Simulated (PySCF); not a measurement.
Family: O-capped tin trimers [(RSn)3O(OH)3(HCO2)3]+. All species are isolated molecules in the gas phase. Each species was relaxed from one start; no search for lower structures was made at this level. In the def2 sets, heavy atoms carry core potentials.

Method: ωB97X-D3(BJ)/def2-SVP // PBE0-D3(BJ)/def2-SVP (PySCF). Excitations are Tamm–Dancoff values on a coarser integration grid. The basis has no diffuse functions, so Rydberg states are missing or too high.

| species | S1 excitation (TDA) (eV) | S1–T1 gap (TDA) (eV) | S1 oscillator strength |
|---|---|---|---|
| R = CH3 ([(CH3Sn)3O(OH)3(HCO2)3]+) | 6.85 | 0.59 | 0.001 |
| R = i-C3H7 ([(i-C3H7Sn)3O(OH)3(HCO2)3]+) | 6.76 | 1.12 | 0.026 |
| R = CF3 ([(CF3Sn)3O(OH)3(HCO2)3]+) | 6.87 | 1.02 | 0.003 |
| R = CF3CH2 | 6.87 | 0.58 | 0.000 |
